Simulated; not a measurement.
The numbers below are computed, except where a source is named.
Bh, configuration [Rn] 5f14 6d(up 4.5, down 0.5) 7s2 (fractional occupations, a model configuration).

Code: a radial shooting solver on a logarithmic mesh with Libxc functionals. Model: non-relativistic Kohn-Sham, r2SCAN, spin-polarised, spherical densities, point nucleus; meta-GGA in the generalised Kohn-Sham scheme; relativity is left out, which matters for an element this heavy.

Energy parts (eV):
part                       energy
total                  -999743.66
kinetic                 999571.98
electron-nucleus      -2371311.52
Hartree                 387199.96
exchange-correlation    -15204.09

Orbitals (lengths in bohr, moments of r in powers of bohr; r(90%) holds 90 % of the orbital's charge):
\begin{tabular}{lrrr}
orbital & occ. & eigenvalue (eV) & r(90%) \\ \hline
1s up & 1 & -137587.4 & 0.0251 \\
1s down & 1 & -137587.4 & 0.0251 \\
2s up & 1 & -24645.08 & 0.0899 \\
2s down & 1 & -24644.88 & 0.0899 \\
2p up & 3 & -23956.80 & 0.0796 \\
2p down & 3 & -23956.66 & 0.0796 \\
3s up & 1 & -6542.942 & 0.210 \\
3s down & 1 & -6542.907 & 0.210 \\
3p up & 3 & -6195.636 & 0.203 \\
3p down & 3 & -6195.603 & 0.203 \\
3d up & 5 & -5547.144 & 0.181 \\
3d down & 5 & -5547.046 & 0.181 \\
4s up & 1 & -1797.042 & 0.425 \\
4s down & 1 & -1796.997 & 0.425 \\
4p up & 3 & -1627.506 & 0.426 \\
4p down & 3 & -1627.440 & 0.426 \\
4d up & 5 & -1309.669 & 0.424 \\
4d down & 5 & -1309.557 & 0.424 \\
4f up & 7 & -864.2197 & 0.408 \\
4f down & 7 & -864.1044 & 0.408 \\
5s up & 1 & -418.9826 & 0.836 \\
5s down & 1 & -418.7607 & 0.836 \\
5p up & 3 & -346.4117 & 0.866 \\
5p down & 3 & -346.2008 & 0.866 \\
5d up & 5 & -215.6936 & 0.943 \\
5d down & 5 & -215.4764 & 0.943 \\
5f up & 7 & -53.3695 & 1.20 \\
5f down & 7 & -52.9394 & 1.19 \\
6s up & 1 & -62.6829 & 1.86 \\
6s down & 1 & -60.5679 & 1.83 \\
6p up & 3 & -40.8753 & 2.08 \\
6p down & 3 & -38.3328 & 2.05 \\
6d up & 4.5 & -8.7304 & 3.07 \\
6d down & 0.5 & -5.7122 & 3.31 \\
7s up & 1 & -5.0017 & 5.24 \\
7s down & 1 & -4.1027 & 5.90 \\
\end{tabular}

The highest occupied level is 7s down at -4.103 eV. Spin moment in Bohr magnetons: 4.

Run time: the calculation behind this took 0.26 s on one thread (processor not recorded).
